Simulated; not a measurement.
The numbers below are computed, except where a source is named.
All-electron atom: Pt LXVIII in [Ne] 3s1. Level of theory: scalar-relativistic Kohn-Sham, PBE, spin-polarised, spherical densities, finite nucleus; open shells are filled with parallel spins first (spin-orbit coupling, left out, can overturn this in heavy ions); Fermi nuclear charge, rms radius 5.427 fm (a radial shooting solver on a logarithmic mesh with Libxc functionals).

Normalised radial functions P(r) = r R(r), r in bohr:

r           1s up    3s up
0.0006419  1.4553   0.2848
0.0007122  1.5772   0.3084
0.0007966  1.7186   0.3357
0.0008839  1.8599   0.3629
0.0009887  2.0232   0.3942
0.001097   2.1858   0.4252
0.001217   2.3592   0.4582
0.001362   2.5583   0.4958
0.001511   2.7549   0.5327
0.00169    2.9793   0.5745
0.001875   3.1991   0.6150
0.002081   3.4298   0.6571
0.002327   3.6895   0.7038
0.002582   3.9402   0.7482
0.002888   4.2190   0.7964
0.003205   4.4842   0.8411
0.003556   4.7532   0.8849
0.003977   5.0440   0.9300
0.004413   5.3115   0.9690
0.004936   5.5922   1.0062
0.005477   5.8410   1.0348
0.006078   6.0729   1.0558
0.006798   6.2969   1.0677
0.007543   6.4740   1.0664
0.008437   6.6232   1.0490
0.009362   6.7156   1.0151
0.01039    6.7562   0.9614
0.01162    6.7343   0.8787
0.01289    6.6469   0.7760
0.01442    6.4756   0.6356
0.016      6.2423   0.4761
0.01775    5.9377   0.2886
0.01986    5.5339   0.0569
0.02204    5.0958  -0.1822
0.02445    4.6074  -0.4387
0.02735    4.0407  -0.7248
0.03035    3.4942  -0.9873
0.03394    2.9052  -1.2498
0.03766    2.3775  -1.4563
0.04179    1.8861  -1.6072
0.04674    1.4141  -1.6844
0.05186    1.0400  -1.6568
0.05801    0.7121  -1.5019
0.06437    0.4768  -1.2326
0.07142    0.3029  -0.8433
0.07989    0.1739  -0.3047
0.08864    0.0971   0.2779
0.09915    0.0478   0.9470
0.11       0.0228   1.5526
0.1221     0.0099   2.0857
0.1365     0.0036   2.5179
0.1515     0.0013   2.7437
0.1695     0.0004   2.7740
0.188      0.0001   2.6112
0.2086     0.0000   2.2985
0.2334     0.0000   1.8555
0.259      0.0000   1.4116
0.2896     0.0000   0.9649
0.3214     0.0000   0.6216
0.3566     0.0000   0.3657
0.3989     0.0000   0.1849
0.4426     0.0000   0.0876
0.495      0.0000   0.0343
0.5493     0.0000   0.0125

1s up: eigenvalue -84457 eV, 0 radial nodes, <r> = 0.0171 bohr, 90 % of the charge inside 0.0313 bohr. 3s up: eigenvalue -8068.4 eV, 2 radial nodes at r = 0.0204, 0.0845 bohr, <r> = 0.171 bohr, 90 % of the charge inside 0.248 bohr.

Cost: the calculation behind this took 0.09 s on one thread of Arm Neoverse V2. The host was shared with other jobs, which can slow a run.
